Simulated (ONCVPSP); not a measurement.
# Building the ONCV potential for Cd (Z = 48) (LDA (Perdew-Wang 92), fully relativistic).

The input file (ONCVPSP 4.0.1):

```
# ATOM AND REFERENCE CONFIGURATION
# atsym  z   nc   nv     iexc    psfile
  Cd 48.00    8    1  -001012      upf
#
#   n    l    f
    1    0    2.00
    2    0    2.00
    2    1    6.00
    3    0    2.00
    3    1    6.00
    3    2   10.00
    4    0    2.00
    4    1    6.00
    4    2   10.00
#
# PSEUDOPOTENTIAL AND OPTIMIZATION
# lmax
    2
#
#   l,   rc,      ep,       ncon, nbas, qcut
    0    1.15    0.06    5    8    6.60
    1    1.30    0.21    4    9    6.40
    2    1.35    0.00    3    8   11.10
#
# LOCAL POTENTIAL
# lloc, lpopt,  rc(5),   dvloc0
    4    5    1.10    0.00
#
# VANDERBILT-KLEINMAN-BYLANDER PROJECTORs
# l, nproj, debl
    0    2    1.90
    1    2    0.60
    2    2    2.40
#
# MODEL CORE CHARGE
# icmod, fcfact, rcfact
    1    0.50    0.00
#
# LOG DERIVATIVE ANALYSIS
# epsh1, epsh2, depsh
   -3.00    5.00    0.02
#
# OUTPUT GRID
# rlmax, drl
    6.00    0.01
#
# TEST CONFIGURATIONS
# ncnf
    4
# nvcnf
#   n    l    f
    2
    4    2   10.00
    5    0    2.00
#
    2
    4    2   10.00
    5    0    1.00
#
    1
    4    2    9.00
#
    2
    4    2   10.00
    5    1    1.00
#
```

Command:

```bash
oncvpspr.x < Cd.dat > Cd.out
```

Resulting log (shortened: citation, most of the input echo, consistency checks and plot data are left out):

```
ONCVPSP  (Optimized Norm-Conservinng Vanderbilt PSeudopotential)
relativistic version 4.0.1

#   n    l    f        energy (Ha)
    1    0    2.00    -9.7372311D+02
    2    0    2.00    -1.4514441D+02
    2    1    6.00    -1.2818598D+02    -1.3524858D+02
    3    0    2.00    -2.7600775D+01
    3    1    6.00    -2.2368466D+01    -2.3629677D+01
    3    2   10.00    -1.5056246D+01    -1.5312800D+01
    4    0    2.00    -4.5858722D+00
    4    1    6.00    -3.0927807D+00    -3.3094148D+00
    4    2   10.00    -1.1178117D+00    -1.1443970D+00

Reference configufation results
  iterations    22
  all-electron total energy (Ha)   -5.58999294D+03

Begin loop to  construct optimized pseudo wave functions
and semi-local pseudopoentials for all angular momenta

   Wellstate for l =  0  n =  6 kap= -1
     eigenvalue =   0.0600
     asymptotic potential =   0.5600
     half-point radius =  4.0070

   Wellstate for l =  0  n =  7 kap= -1
     eigenvalue =   1.9600
     asymptotic potential =   2.4600
     half-point radius =  3.2926

Calculating optimized projector #   1

 for l=   0

    Fraction of norm inside rc  0.022324
    Optimizing pswf for qcut=   6.59 a_B^-1,  ecut=  21.74 Ha

optimize: ERROR ps0norm > uunorm, code will stop
```

The run stopped because the continuity conditions at rc already need more norm inside rc than the all-electron wave has, so norm conservation cannot be met.

The run took about 0.53 s on one core of a shared server CPU.
